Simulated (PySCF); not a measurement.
Compound: C7H7PSSe.
SMILES with atom numbers: `[CH3:1][C:2]#[C:3][P@@H:4](=[Se:5])[c:6]1[cH:7][cH:8][cH:9][s:10]1` (hydrogens: H11, H12, H13 on C1; H14 on P4; H15 on C7; H16 on C8; H17 on C9)

Cartesian coordinates in Å at the PBE0-D3(BJ)/def2-SVP level; atoms count from 1:
```
atom  x, y, z in Å
C1     3.7756    0.1074    1.2851
C2     2.6098    0.0243    0.4301
C3     1.6255   -0.0496   -0.2806
P4     0.2324   -0.2295   -1.3372
Se5    0.1091   -1.9702   -2.4887
C6    -1.1743    0.0523   -0.2435
C7    -2.3651   -0.6338   -0.2901
C8    -3.2989   -0.1659    0.6716
C9    -2.7977    0.8643    1.4263
S10   -1.1924    1.2681    0.9826
H11    4.4574    0.9012    0.9433
H12    3.4826    0.3310    2.3226
H13    4.3279   -0.8449    1.2819
H14    0.3127    0.9769   -2.0879
H15   -2.5325   -1.4491   -0.9967
H16   -4.3003   -0.5773    0.8040
H17   -3.2899    1.4042    2.2350
```

All values: PBE0/pcSseg-1 (PySCF, non-relativistic), on one gas-phase PBE0-D3(BJ)/def2-SVP geometry that isn't relaxed in the solvent. The solvent is an IEF-PCM continuum (van der Waals radii × 1.2). Specific hydrogen bonds and non-electrostatic terms are outside this model. Spin–orbit coupling is left out although an atom past zinc is present.

```csv
run,E − E(gas) (kcal/mol),HOMO (eV),HOMO–LUMO gap (eV),dipole (D)
gas,0.00,-6.19,4.87,4.79
P,-9.15,-6.69,5.39,6.75
Q,-7.59,-6.60,5.30,6.41
```

Task: The runs were made in methanol and tetrahydrofuran. Which run belongs to which solvent?

Result: P = methanol, Q = tetrahydrofuran. The dielectric constants are 7.426 (tetrahydrofuran), 32.61 (methanol), and the energy falls further as ε rises. In this model the ground state sees the solvent through ε alone.

Task: How constant is the ratio of the lowering to (ε − 1)/(2ε + 1)?

Result: 
```tsv
solvent	(ε − 1)/(2ε + 1)	E − E(gas) (kcal/mol)	ratio (kcal/mol)	polarisation term (kcal/mol)
tetrahydrofuran	0.405	-7.59	-18.7	-8.99
methanol	0.477	-9.15	-19.2	-11.20
```

The ratio changes by +2.3 % in size from tetrahydrofuran to methanol. The polarisation term is half the interaction of the solute with the induced surface charges.

Hardware: an Arm Neoverse V1 with one thread, no GPU, shared host. Cost: 68 s, 1.2 GiB resident at most. This is the whole shielding run at PBE0/pcSseg-1 in methanol, SCF included.
